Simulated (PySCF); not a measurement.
**n-GeGeGeSiH10: 4 charge schemes on one density**

n-GeGeGeSiH10.
Z-matrix (Å and degrees, PBE0-D3(BJ)/def2-SVP geometry), rows numbered from 1:
```
Ge
Ge  1  2.4227
Ge  2  2.4270  1  109.26
Si  3  2.3831  2  109.38  1    62.53
H   1  1.5403  2  109.74  3    53.80
H   1  1.5401  2  111.48  3   174.28
H   1  1.5406  2  109.71  3   -65.25
H   2  1.5425  1  110.08  3  -121.68
H   2  1.5426  1  109.75  3   119.62
H   3  1.5428  2  109.05  1   -57.75
H   3  1.5428  2  110.64  1  -176.26
H   4  1.4955  3  109.52  2   -62.30
H   4  1.4948  3  111.29  2   177.36
H   4  1.4957  3  109.42  2    56.76
```

Density: PBE0/pcSseg-1 (pcSseg-2 on Ge) (PySCF); schemes: Mulliken, IAO, Hirshfeld and ESP-fitted. Geometry: PBE0-D3(BJ)/def2-SVP, one conformer, isolated molecule. The calculation is non-relativistic, for germanium too.

Task: Tabulate the Mulliken, IAO, Hirshfeld and ESP-fitted charges.

Result: In e; atoms taken as equivalent share a row and are averaged (×n: the atom named and its like, n in all):

```csv
atom,environment,Mulliken,IAO,Hirshfeld,ESP-fitted
Ge1,germanium bonded to Ge and 3 H,-0.003,+0.212,+0.198,+0.109
Ge2,germanium bonded to 2 Ge and 2 H,-0.019,+0.114,+0.134,+0.107
Ge3,"germanium bonded to Ge, Si and 2 H",-0.149,+0.094,+0.134,+0.065
Si4,silicon bonded to Ge and 3 H,+0.325,+0.302,+0.211,+0.191
H5/H6/H7,hydrogen on Ge1,+0.002,-0.069,-0.067,-0.039
H8/H9,hydrogen on Ge2,+0.007,-0.060,-0.066,-0.046
H10/H11,hydrogen on Ge3,+0.008,-0.059,-0.067,-0.040
H12/H13/H14,hydrogen on Si4,-0.063,-0.093,-0.070,-0.061
```

Mean size of the charges over all atoms: IAO 0.103 e, Hirshfeld 0.097 e, ESP-fitted 0.067 e, Mulliken 0.052 e. Each set sums to the total charge, 0, to within 0.001 e. The ESP scheme is a least-squares fit of atom-centred charges to the potential on four shells outside the van der Waals surface, with the total charge fixed.

Lowest charge. The schemes don't all agree: Mulliken Ge3 (-0.149); IAO H12/H13/H14 (-0.093); Hirshfeld H12/H13/H14 (-0.070); ESP-fitted H12/H13/H14 (-0.061).

Highest charge. All schemes agree: Mulliken Si4 (+0.325); IAO Si4 (+0.302); Hirshfeld Si4 (+0.211); ESP-fitted Si4 (+0.191).

Task: How closely do the schemes follow one another over all atoms?

Result: Correlation coefficient and root-mean-square difference: IAO with ESP-fitted 0.99, 0.047 e; IAO with Hirshfeld 0.97, 0.030 e; Hirshfeld with ESP-fitted 0.97, 0.036 e; Mulliken with IAO 0.56, 0.107 e; Mulliken with ESP-fitted 0.54, 0.088 e; Mulliken with Hirshfeld 0.37, 0.118 e.

Task: How many electrons does the ESP-fitted scheme count on Si4?

Result: Z − q = 14 − (+0.191) = 13.809.

Timing: the PBE0/pcSseg-1 Ge:pcSseg-2 NMR shielding run behind this (14 atoms in its input) took 2.9 min on one thread of Intel Xeon at 2.5 GHz, with a peak memory of 1.3 GiB. The host was shared, so the time is rough.
